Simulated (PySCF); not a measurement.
**Shieldings and the share of exact exchange**

Molecule: SMILES C[NH][Ga@H-]([NH3+])[F], CH₈FGaN₂.

Bonds (- single, = double, # triple, : aromatic): C1-N2 1.441 Å, N2-Ga3 1.850 Å, Ga3-N4 2.122 Å, Ga3-F5 1.792 Å. C1 carries H6, H7, H8; N2 carries H9; Ga3 carries H10; N4 carries H11, H12, H13. Formal charges: Ga3 -1, N4 +1. Stereochemistry as in C[NH][Ga@H-]([NH3+])[F].

GIAO shieldings (ppm, equivalent atoms averaged) in PySCF 2.14 on the PBE0-D3(BJ)/def2-SVP geometry, basis pcSseg-1, gas phase, non-relativistic:

| functional | exact exchange (%) | σ(N4) | σ(N2) | σ(Ga3) | σ(F5) |
| --- | --- | --- | --- | --- | --- |
| BLYP | 0 | 211.8 | 215.0 | 1441.0 | 350.7 |
| BP86 | 0 | 216.2 | 222.5 | 1436.0 | 352.7 |
| PBE | 0 | 216.8 | 222.2 | 1442.2 | 352.7 |
| B3LYP | 20 | 217.6 | 227.9 | 1494.8 | 371.5 |
| PBE0 | 25 | 223.2 | 236.9 | 1511.1 | 378.0 |
| mPW1PW91 | 25 | 222.1 | 235.8 | 1509.1 | 378.7 |
| HF | 100 | 233.5 | 262.0 | 1699.0 | 424.8 |

Q: Fit each shielding as a line in the percentage of exact exchange.

A: σ(N4) = 215.6 + 0.19 x (rms 2.1 ppm); σ(N2) = 221.5 + 0.42 x (rms 3.6 ppm); σ(Ga3) = 1441.8 + 2.59 x (rms 3.1 ppm); σ(F5) = 355.1 + 0.73 x (rms 3.7 ppm). The functionals also differ in their semilocal parts, which the line can't hold; Hartree–Fock has no correlation at all.

Q: What does the line predict for BHandHLYP (50 %), and what does the run give?

A: σ(N4): 225.1 predicted, 224.6 computed; σ(N2): 242.5 predicted, 242.8 computed; σ(Ga3): 1571.3 predicted, 1574.7 computed; σ(F5): 391.6 predicted, 395.5 computed ppm.

Cost: 8 timed runs behind this (inputs of 13 atoms) took 8.1 to 21 s of wall time each (median 15 s), on one thread of Arm Neoverse V1 or Arm Neoverse V2. For example: HF/pcSseg-1 NMR shielding, 8.1 s; BHandHLYP/pcSseg-1 NMR shielding, 14 s; mPW1PW91/pcSseg-1 NMR shielding, 14 s; B3LYP/pcSseg-1 NMR shielding, 15 s; BP86/pcSseg-1 NMR shielding, 21 s; PBE/pcSseg-1 NMR shielding, 21 s. This isn't a like-for-like benchmark. The hosts were shared with other jobs.
